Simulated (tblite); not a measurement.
C7H9F (charge +1 and doublet state).
Numbering: `[CH2:1]=[C:2]([CH:3][CH2+:4])[C:5](=[CH2:6])[CH2:7][F:8]` (hydrogens: H9, H10 on C1; H11 on C3; H12, H13 on C4; H14, H15 on C6; H16, H17 on C7)

The geometry is computed with GFN2-xTB (gas phase). This method treats the open shell by occupation alone, without spin polarisation.

Problem. List the bond lengths, angles and torsions at this level.

Solution. 
```json
{"bond": "C1=C2", "length (Å)": "1.369"}
{"bond": "C2–C3", "length (Å)": "1.448"}
{"bond": "C3–C4", "length (Å)": "1.349"}
{"bond": "C2–C5", "length (Å)": "1.464"}
{"bond": "C5=C6", "length (Å)": "1.353"}
{"bond": "C5–C7", "length (Å)": "1.500"}
{"bond": "C7–F8", "length (Å)": "1.359"}
{"bond": "C1–H9", "length (Å)": "1.078"}
{"bond": "C1–H10", "length (Å)": "1.078"}
{"bond": "C3–H11", "length (Å)": "1.082"}
{"bond": "C4–H12", "length (Å)": "1.078"}
{"bond": "C4–H13", "length (Å)": "1.078"}
{"bond": "C6–H14", "length (Å)": "1.077"}
{"bond": "C6–H15", "length (Å)": "1.078"}
{"bond": "C7–H16, C7–H17", "length (Å)": "1.100"}
```

Bonds in one row agree within 0.01 Å and their mean is given. A selection of angles:
```json
{"angle": "C2–C1–H9", "degrees": "121.4"}
{"angle": "C2–C1–H10", "degrees": "122.3"}
{"angle": "H9–C1–H10", "degrees": "116.2"}
{"angle": "C1–C2–C3", "degrees": "122.1"}
{"angle": "C1–C2–C5", "degrees": "120.4"}
{"angle": "C3–C2–C5", "degrees": "117.5"}
{"angle": "C2–C3–C4", "degrees": "125.5"}
{"angle": "C2–C3–H11", "degrees": "115.8"}
{"angle": "C4–C3–H11", "degrees": "118.7"}
{"angle": "C3–C4–H12", "degrees": "120.5"}
{"angle": "C3–C4–H13", "degrees": "123.5"}
{"angle": "H12–C4–H13", "degrees": "116.1"}
{"angle": "C2–C5–C6", "degrees": "120.8"}
{"angle": "C2–C5–C7", "degrees": "120.2"}
{"angle": "C6–C5–C7", "degrees": "119.0"}
{"angle": "C5–C6–H14", "degrees": "122.1"}
{"angle": "C5–C6–H15", "degrees": "121.2"}
{"angle": "H14–C6–H15", "degrees": "116.6"}
{"angle": "C5–C7–F8", "degrees": "113.0"}
{"angle": "C5–C7–H16", "degrees": "110.0"}
{"angle": "C5–C7–H17", "degrees": "111.5"}
{"angle": "F8–C7–H16", "degrees": "107.2"}
{"angle": "H16–C7–H17", "degrees": "107.7"}
```

Torsions: C1–C2–C3–C4 -13° (synperiplanar); C1–C2–C5–C6 141° (anticlinal); C2–C5–C7–F8 -10° (synperiplanar). The mirror-image conformer, all signs reversed, is as good.

C2 (carbon bonded to 3 C) is planar (angles 122.1°, 120.4° and 117.5°, sum 360.0°, 0.00 Å off the plane of its three neighbours). The 6 C–C bonds span 1.349 Å (C3–C4, drawn single) to 1.500 Å (C5–C7, drawn single), a spread of 0.151 Å. C6 (carbon bonded to C and 2 H) is planar (angles 122.1°, 121.2° and 116.6°, sum 359.9°, 0.02 Å off the plane of its three neighbours). C3 (carbon bonded to 2 C and H) is planar (angles 125.5°, 118.7° and 115.8°, sum 360.0°, 0.01 Å off the plane of its three neighbours). C1 (carbon bonded to C and 2 H) is planar (angles 122.3°, 121.4° and 116.2°, sum 360.0°, 0.01 Å off the plane of its three neighbours). C4 (carbon bonded to C and 2 H) is planar (angles 123.5°, 120.5° and 116.1°, sum 360.0°, 0.00 Å off the plane of its three neighbours). C5 (carbon bonded to 3 C) is planar (angles 120.8°, 120.2° and 119.0°, sum 360.0°, 0.01 Å off the plane of its three neighbours).

Point group: C1 (no symmetry element, even within 0.4 Å). Its GFN2-xTB frequencies are all real (lowest 49 cm⁻¹). Torsions: C1–C2–C3–C4 -13°, C2–C3–C4–H 177° and -3°, C1–C2–C5–C6 141°, C2–C5–C7–F8 -10°. 3 starts were optimised and ended at 0.00, 1.36 and 2.98 kcal/mol (GFN2-xTB); the lowest of these is shown.

Wall time of the runs with 17 atoms in the input: GFN2-xTB harmonic vibrations run, 0.43 s; GFN2-xTB geometry optimisation, 0.76 s. They ran on one thread of Arm Neoverse V2. This isn't a like-for-like benchmark. The hosts were shared with other jobs.
